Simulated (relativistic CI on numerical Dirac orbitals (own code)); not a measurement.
# Electric-dipole lines of At27+

These numbers are calculated, not measured: Dirac-Coulomb-Breit CI, KLI orbitals optimised for each configuration, model QED, unscaled Slater integrals (own radial code, finite nucleus).

Configurations in the expansion (outside the closed core [Ar] 3d10): 4s2 4p6 4d10 4f12, 4s2 4p6 4d10 4f11 5s, 4s2 4p6 4d10 4f10 5s2, 4s2 4p6 4d9 4f13, 4s2 4p6 4d10 4f11 5p, 4s2 4p6 4d10 4f10 5s 5p, 4s2 4p6 4d8 4f14, 4s2 4p5 4d10 4f13, 4s2 4p6 4d9 4f12 5s, 4s2 4p6 4d10 4f11 5f, 4s2 4p6 4d10 4f11 6s, 4s2 4p6 4d10 4f11 6p, 4s 4p6 4d10 4f13, 4s2 4p4 4d10 4f14, 4s2 4p5 4d9 4f14, 4p6 4d10 4f14. Levels of other configurations are missing.

```csv
λ vac (Å),Lower,Upper,A (s⁻¹),log gf,S velocity/length
119.51,4s2 4p6 4d10 4f11 5s 5I°_8 [14],4s2 4p6 4d10 4f11 5p 5I_8 [179],1.17e+11,0.63,0.90
119.63,4s2 4p6 4d10 4f11 5s 3H°_6 [17],4s2 4p6 4d10 4f11 5p 3H_6 [190],7.47e+10,0.32,0.90
120.24,4s2 4p6 4d10 4f11 5s 5I°_7 [20],4s2 4p6 4d10 4f11 5p 5I_7 [194],1.14e+11,0.57,0.90
120.30,4s2 4p6 4d10 4f11 5s 3H°_6 [17],4s2 4p6 4d10 4f11 5p 3I_7 [187],1.71e+11,0.74,0.98
120.69,4s2 4p6 4d10 4f11 5s 5I°_6 [22],4s2 4p6 4d10 4f11 5p 3H_5 [195],1.25e+11,0.48,0.85
120.72,4s2 4p6 4d10 4f11 5s 3P°_2 [21],4s2 4p6 4d10 4f11 5p 3D_3 [193],1.68e+11,0.41,0.93
120.78,4s2 4p6 4d10 4f11 5s 3G°_4 [18],4s2 4p6 4d10 4f11 5p 3G_3 [186],1.63e+11,0.40,0.87
120.80,4s2 4p6 4d10 4f11 5s 3H°_5 [19],4s2 4p6 4d10 4f11 5p 3G_4 [189],1.37e+11,0.43,0.85
121.00,4s2 4p6 4d10 4f11 5s 5I°_8 [14],4s2 4p6 4d10 4f11 5p 5K_9 [178],1.89e+11,0.90,0.99
121.11,4s2 4p6 4d10 4f11 5s 5F°_5 [16],4s2 4p6 4d10 4f11 5p 3H_6 [183],1.39e+11,0.60,0.96
121.13,4s2 4p6 4d10 4f11 5s 5I°_6 [22],4s2 4p6 4d10 4f11 5p 3I_6 [192],9.79e+10,0.45,0.91
121.22,4s2 4p6 4d10 4f11 5s 3G°_4 [18],4s2 4p6 4d10 4f11 5p 3F_4 [184],1.08e+11,0.33,0.91
121.31,4s2 4p6 4d10 4f11 5s 3I°_7 [15],4s2 4p6 4d10 4f11 5p 3H_6 [181],1.59e+11,0.66,0.85
121.32,4s2 4p6 4d10 4f11 5s 5F°_5 [26],4s2 4p6 4d10 4f11 5p 5G_6 [200],1.50e+11,0.63,0.97
121.37,4s2 4p6 4d10 4f11 5s 5I°_7 [20],4s2 4p6 4d10 4f11 5p 5K_8 [188],1.81e+11,0.83,0.99
121.43,4s2 4p6 4d10 4f11 5s 5F°_5 [16],4s2 4p6 4d10 4f11 5p 3G_5 [182],8.39e+10,0.31,0.91
121.51,4s2 4p6 4d10 4f11 5s 3I°_7 [15],4s2 4p6 4d10 4f11 5p 3I_7 [180],1.21e+11,0.60,0.90
121.69,4s2 4p6 4d10 4f11 5s 3I°_7 [15],4s2 4p6 4d10 4f11 5p 5I_8 [179],6.84e+10,0.41,0.99
221.80,4s2 4p6 4d10 4f11 5s 5I°_8 [14],4s2 4p6 4d10 4f11 5p 5H_7 [96],2.04e+10,0.35,0.69
224.44,4s2 4p6 4d10 4f11 5s 3I°_7 [15],4s2 4p6 4d10 4f11 5p 3K_8 [97],1.74e+10,0.35,1.00
```

Terms are leading LS components. Brackets give the number of a level in order of energy, since labels repeat. The list gives strong lines, with weight on those to low levels, among the lowest 200 of 2771 levels, so that lines to higher ones, which can be the strongest, are missing. Levels whose partners in the same complex of configurations lie outside the list can be far off, and so can their lines. Rates are taken at the computed energies, electric ones in the length gauge. A velocity-to-length ratio far from 1 marks an uncertain rate.

At this charge transitions that keep the count of f electrons are usually good to a few per cent. Terms inside the open d or f shell come out 10 to 20 % too wide with unscaled integrals. Levels that differ in their count of f electrons can be misplaced by several ten thousand cm⁻¹, since the correlation energy of f electrons is missing or only estimated; rates across such gaps can be off by orders of magnitude.

Q: From the table, what is the radiative lifetime of 4s2 4p6 4d10 4f11 5p 5I_8?

A: The listed rates from this level add up to about 1.85e+11 s⁻¹, 99 % of its decay; with all channels τ = 5.35e-12 s.

LS names give the leading component of a level, which can be under half, so a name can repeat, a term be missing and a line seem to break the LS rules.

Cost: the run behind this took 1.8 s of wall time on one thread (processor not recorded).
